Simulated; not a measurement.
C6H14N4O2W⁻, that is cis-WO2(fmdMe)2 with one electron more. Charge -1, multiplicity 2. Geometry PBE-D4/def2-SVP, that of the neutral singlet; atoms count from 1.

```
atom   x (Å)   y (Å)   z (Å)
  W1   1.277   0.349  -0.540
  O2   2.195  -0.556  -1.702
  O3   2.213   1.761  -0.163
  N4  -0.065  -1.519   0.066
  C5  -1.155  -2.383  -0.281
  C6   0.579  -1.556   1.201
  N7   1.532  -0.604   1.306
  C8   2.395  -0.426   2.449
  H9  -2.085  -1.796  -0.452
 H10  -1.368  -3.138   0.510
 H11  -0.942  -2.927  -1.227
 H12   0.378  -2.279   2.027
 H13   3.424  -0.799   2.250
 H14   1.997  -0.967   3.334
 H15   2.478   0.649   2.706
 N16  -0.233   0.960  -1.855
 C17  -0.412   0.971  -3.287
 C18  -1.145   1.402  -0.961
 N19  -0.747   1.297   0.277
 C20  -1.538   1.644   1.420
 H21   0.171   1.786  -3.770
 H22  -1.483   1.110  -3.552
 H23  -0.067   0.013  -3.727
 H24  -2.138   1.798  -1.283
 H25  -1.721   0.752   2.060
 H26  -2.528   2.070   1.139
 H27  -1.011   2.389   2.055
```

In the def2 sets W takes a core potential; there is no spin–orbit coupling. Single mean-field runs in def2-TZVP are fitted with def2-universal-jkfit. The highest occupied level of the charge -1 doublet lies above zero (up to 1.64 eV). Energy differences put its binding near zero (-0.09 eV; vertical, against the charge 0 singlet, at PBE0-D4/def2-TZVP), which leaves it undecided.

(1) Estimate the Mulliken populations from the PBE0/def2-TZVP orbitals of the program.

(2) Where does the spin sit?

(3) And the Mayer bond orders between heavy atoms (over 0.3)?

Results:

(1) 
```
atom  charge (e)  spin (α − β)  d electrons
  W1        1.02          0.51         3.59
  O2       -0.59          0.08            –
  O3       -0.59          0.08            –
  N4       -0.26          0.02            –
  C5       -0.28          0.00            –
  C6        0.02          0.19            –
  N7       -0.25         -0.03            –
  C8       -0.29          0.01            –
  H9        0.10          0.01            –
 H10        0.07          0.00            –
 H11        0.11          0.00            –
 H12        0.03         -0.02            –
 H13        0.11          0.00            –
 H14        0.08          0.00            –
 H15        0.14          0.00            –
 N16       -0.25         -0.03            –
 C17       -0.29          0.01            –
 C18        0.02          0.19            –
 N19       -0.26          0.02            –
 C20       -0.28          0.00            –
 H21        0.11          0.00            –
 H22        0.08          0.00            –
 H23        0.14          0.00            –
 H24        0.03         -0.02            –
 H25        0.10          0.01            –
 H26        0.07          0.00            –
 H27        0.11          0.00            –
```
Mulliken values depend strongly on the basis.

(2) Summed by element: W 0.51, O 0.16, N -0.04, C 0.39, H -0.02, of 1 unpaired in all. Largest on single atoms: W1 0.51, C18 0.19, C6 0.19.

(3) W1–O2 1.98 (1.74 Å); W1–O3 1.98 (1.74 Å); W1–N4 0.40 (2.38 Å); W1–N7 0.71 (2.09 Å); W1–N16 0.71 (2.09 Å); W1–N19 0.40 (2.38 Å); N4–C5 0.99 (1.43 Å); N4–C6 1.47 (1.31 Å); C6–N7 1.32 (1.35 Å); N7–C8 0.99 (1.44 Å); N16–C17 0.99 (1.44 Å); N16–C18 1.32 (1.35 Å); C18–N19 1.47 (1.31 Å); N19–C20 0.99 (1.43 Å).
